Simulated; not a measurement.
All-electron atom: Pt III in [Xe] 4f14 5d8. Calculated with a radial shooting solver on a logarithmic mesh with Libxc functionals: Dirac Kohn-Sham, BLYP, spin-unpolarised, spherical densities, point nucleus; open shells are shared between the two j in proportion to 2j + 1; speed of light set to 116.481 atomic units (0.85 times the physical value, a model run).

Unscreened Slater integrals over Kohn-Sham orbitals (cm^-1). Large and small components are both included.

\begin{tabular}{lr}
integral & value \\ \hline
F0(5d5/2,5d5/2) & 123660 \\
F2(5d5/2,5d5/2) & 63608 \\
F4(5d5/2,5d5/2) & 41872 \\
F0(5d5/2,5d3/2) & 126690 \\
F2(5d5/2,5d3/2) & 65109 \\
G2(5d5/2,5d3/2) & 64956 \\
G4(5d5/2,5d3/2) & 42806 \\
F0(5d5/2,5p3/2) & 142740 \\
F2(5d5/2,5p3/2) & 69388 \\
G1(5d5/2,5p3/2) & 82783 \\
G3(5d5/2,5p3/2) & 51035 \\
F0(5d5/2,4f7/2) & 161290 \\
F2(5d5/2,4f7/2) & 36415 \\
F4(5d5/2,4f7/2) & 16798 \\
G1(5d5/2,4f7/2) & 12053 \\
G3(5d5/2,4f7/2) & 11188 \\
G5(5d5/2,4f7/2) & 8905.8 \\
F0(5d3/2,5d3/2) & 129960 \\
F2(5d3/2,5d3/2) & 66969 \\
F0(5d3/2,5p3/2) & 147610 \\
F2(5d3/2,5p3/2) & 73425 \\
G1(5d3/2,5p3/2) & 89843 \\
G3(5d3/2,5p3/2) & 55401 \\
F0(5d3/2,4f7/2) & 168630 \\
F2(5d3/2,4f7/2) & 40068 \\
G3(5d3/2,4f7/2) & 12761 \\
G5(5d3/2,4f7/2) & 10111 \\
F0(5p3/2,5p3/2) & 175620 \\
F2(5p3/2,5p3/2) & 94434 \\
F0(5p3/2,4f7/2) & 216550 \\
F2(5p3/2,4f7/2) & 67218 \\
G2(5p3/2,4f7/2) & 26251 \\
G4(5p3/2,4f7/2) & 21997 \\
F0(4f7/2,4f7/2) & 381420 \\
F2(4f7/2,4f7/2) & 188060 \\
F4(4f7/2,4f7/2) & 119450 \\
F6(4f7/2,4f7/2) & 86364 \\
\end{tabular}

Timing: the calculation behind this needed 0.27 s (wall time) on one thread of Intel Xeon Platinum 8259CL. The host was shared, so the time is rough.
